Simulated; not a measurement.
Z-matrix (Å, degrees):
```
O
Si 1 1.6657
O 2 1.6517 1 108.39
Si 3 1.6581 2 151.71 1 99.39
O 4 1.6588 3 109.44 2 -112.02
Si 5 1.6533 4 147.74 3 79.46
O 4 1.6617 3 110.48 2 9.75
O 6 1.6623 5 110.67 4 54.86
Si 8 1.6620 6 146.31 5 -73.13
O 9 1.6576 8 110.51 6 -62.05
Si 10 1.6518 9 151.29 8 10.84
O 9 1.6579 10 109.39 11 -110.91
Si 12 1.6527 9 148.62 10 81.50
O 11 1.6648 10 108.34 9 98.99
Si 14 1.6649 11 138.16 10 174.11
O 15 1.6527 14 108.62 11 -178.10
Si 16 1.6578 15 148.66 14 -66.99
O 17 1.6577 16 109.40 15 81.47
Si 18 1.6518 17 151.25 16 -110.90
O 17 1.6620 18 110.51 19 10.85
Si 20 1.6623 17 146.31 18 -62.13
O 21 1.6533 20 110.67 17 -73.06
Si 22 1.6588 21 147.75 20 54.93
O 23 1.6581 22 109.44 21 79.39
Si 24 1.6517 23 151.68 22 -112.08
O 23 1.6617 24 110.48 25 9.70
O 19 1.6648 18 108.35 17 98.98
O 11 1.6652 10 110.88 9 -20.94
O 19 1.6652 18 110.88 17 -20.96
O 25 1.6657 24 108.39 23 99.45
H 9 1.4814 10 109.27 11 130.48
H 17 1.4814 18 109.26 19 130.50
H 4 1.4816 3 109.29 2 129.43
H 23 1.4816 24 109.29 25 129.38
H 15 1.4840 16 108.58 17 171.65
H 13 1.4840 12 108.58 9 171.63
H 6 1.4841 5 108.53 4 173.62
H 21 1.4841 22 108.53 23 173.69
H 11 1.4850 10 109.08 9 -139.93
H 19 1.4850 18 109.07 17 -139.95
H 2 1.4852 3 109.06 4 -139.56
H 25 1.4852 24 109.06 23 -139.50
```
Charge 0, spin multiplicity 1.

Question: What HOMO, total energy and HOMO–LUMO gap does PBE0-D3(BJ)/def2-SVP // PBE-D3(BJ)/def2-SVP give?

Answer: 
The HOMO comes out as -9.01 eV. The total energy is -4832.0397 Ha and the HOMO–LUMO gap is 9.77 eV.
